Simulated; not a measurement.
Results of a calculation; reference values are marked as such.
All-electron atom: Cn in [Rn] 5f14 6d10 7s2 (a chosen configuration; the ground configuration is not known).

Code: a radial shooting solver on a logarithmic mesh with Libxc functionals. Model: scalar-relativistic Kohn-Sham, SCAN, spin-polarised, spherical densities, finite nucleus; meta-GGA in the generalised Kohn-Sham scheme; Fermi nuclear charge, rms radius 6.07 fm (estimated from 0.836 A^(1/3) + 0.57 fm).

Energy parts (eV):
total: -1276653.37
kinetic: 1689491.03
electron-nucleus: -3402545.95
Hartree: 455002.50
exchange-correlation: -18600.95

Orbitals (lengths in bohr, moments of r in powers of bohr; <r^-3> diverges for s and p1/2):
orbital	occ.	eigenvalue (eV)	<r^-3>
1s	2	-192329.9	-
2s	2	-39194.21	-
2p	6	-29443.55	116200
3s	2	-10516.79	-
3p	6	-7910.293	30620
3d	10	-6322.601	2679
4s	2	-3007.384	-
4p	6	-2163.115	8894
4d	10	-1556.446	734.9
4f	14	-994.4439	172.0
5s	2	-775.7097	-
5p	6	-496.3663	2519
5d	10	-275.1526	185.1
6s	2	-134.9024	-
5f	14	-73.1110	31.51
6p	6	-61.3043	484.2
7s	2	-9.5171	-
6d	10	-8.3526	19.02

The highest occupied level is 6d at -8.353 eV. The electron density at the nucleus is 4.052e+07 e/bohr^3 (large components only). The density falls to 0.001 e/bohr^3 at r = 4.29 bohr. Summed over all electrons, <r^2> = 78.05 bohr^2, which gives a Langevin (diamagnetic) susceptibility term of -61.8 x 10^-6 cm^3/mol.

Run time: the calculation behind this took 0.36 s on one thread (processor not recorded).
